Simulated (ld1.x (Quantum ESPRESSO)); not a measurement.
**Cutoff test, thulium (Tm), PAW**

thulium (Tm), PAW, made with ld1.x (Quantum ESPRESSO) 7.5 (BP86, scalar-relativistic). Core [Kr] 4d10 4f12, reference 5s2 5p6 5d1 6s2 6p0. Waves: 5s (bound): rcut 2.00, rcutus 2.10 bohr; 6s (bound): rcut 2.00, rcutus 2.10 bohr; 5p (bound): rcut 2.35, rcutus 2.95 bohr; 6p (bound, empty): rcut 2.35, rcutus 2.95 bohr; 5d (bound): rcut 2.70, rcutus 3.35 bohr; 5d channel at 0.6 Ry: rcut 2.70, rcutus 3.35 bohr. Local part: all-electron potential smoothed inside 2.35 bohr (lloc = -2). Core correction: Bessel-smoothed model core, default radius (core density twice the valence density). Augmentation charge: BESSEL, radius 2.30 bohr.

The pseudo-atom Hamiltonian at the reference potential is diagonalised in spherical Bessel functions j_l(qr) that vanish at 20 bohr, with q² up to the cutoff. All-electron valence levels (Ry): 5s -4.2455, 6s -0.3403, 5p -2.2402, 6p -0.1040, 5d -0.1545.

How do the lowest levels (Ry) of each channel move with the cutoff, and are there ghosts?

```json
{"cutoff (Ry)": "8", "s #1": "-4.2191", "s #2": "-0.3034", "p #1": "-2.2386", "p #2": "-0.0636", "p #3": "0.0504", "d #1": "-0.1541", "f #1": "0.0927", "f #2": "0.2095", "Σ f·Δε (mRy)": "136.6"}
{"cutoff (Ry)": "10", "s #1": "-4.2378", "s #2": "-0.3134", "p #1": "-2.2399", "p #2": "-0.0730", "p #3": "0.0472", "d #1": "-0.1544", "f #1": "0.0927", "f #2": "0.2095", "Σ f·Δε (mRy)": "71.1"}
{"cutoff (Ry)": "12", "s #1": "-4.2438", "s #2": "-0.3222", "p #1": "-2.2399", "p #2": "-0.0890", "p #3": "0.0426", "d #1": "-0.1544", "f #1": "0.0927", "f #2": "0.2095", "Σ f·Δε (mRy)": "41.1"}
{"cutoff (Ry)": "15", "s #1": "-4.2450", "s #2": "-0.3301", "p #1": "-2.2401", "p #2": "-0.1029", "p #3": "0.0391", "d #1": "-0.1545", "f #1": "0.0927", "f #2": "0.2095", "Σ f·Δε (mRy)": "21.9"}
{"cutoff (Ry)": "21", "s #1": "-4.2453", "s #2": "-0.3397", "p #1": "-2.2401", "p #2": "-0.1035", "p #3": "0.0390", "d #1": "-0.1545", "f #1": "0.0927", "f #2": "0.2095", "Σ f·Δε (mRy)": "1.9"}
{"cutoff (Ry)": "25", "s #1": "-4.2454", "s #2": "-0.3402", "p #1": "-2.2402", "p #2": "-0.1038", "p #3": "0.0389", "d #1": "-0.1545", "f #1": "0.0927", "f #2": "0.2095", "Σ f·Δε (mRy)": "0.5"}
{"cutoff (Ry)": "30", "s #1": "-4.2455", "s #2": "-0.3402", "p #1": "-2.2402", "p #2": "-0.1039", "p #3": "0.0389", "d #1": "-0.1545", "f #1": "0.0927", "f #2": "0.2095", "Σ f·Δε (mRy)": "0.4"}
{"cutoff (Ry)": "35", "s #1": "-4.2455", "s #2": "-0.3403", "p #1": "-2.2402", "p #2": "-0.1039", "p #3": "0.0389", "d #1": "-0.1545", "f #1": "0.0927", "f #2": "0.2095", "Σ f·Δε (mRy)": "0.2"}
{"cutoff (Ry)": "400", "s #1": "-4.2455", "s #2": "-0.3403", "p #1": "-2.2402", "p #2": "-0.1040", "p #3": "0.0389", "d #1": "-0.1545", "f #1": "0.0927", "f #2": "0.2095", "Σ f·Δε (mRy)": "0.0"}
```

Result: no extra level below or beside the all-electron valence levels (s, p, d, f tested); 10 mRy is reached at 18 Ry and 1 mRy at 25 Ry.

Test run stopped at test 4 of 7 (negative rho), 2 before it not solved.

The run behind this took 2 s (wall time) on one thread (processor not recorded).
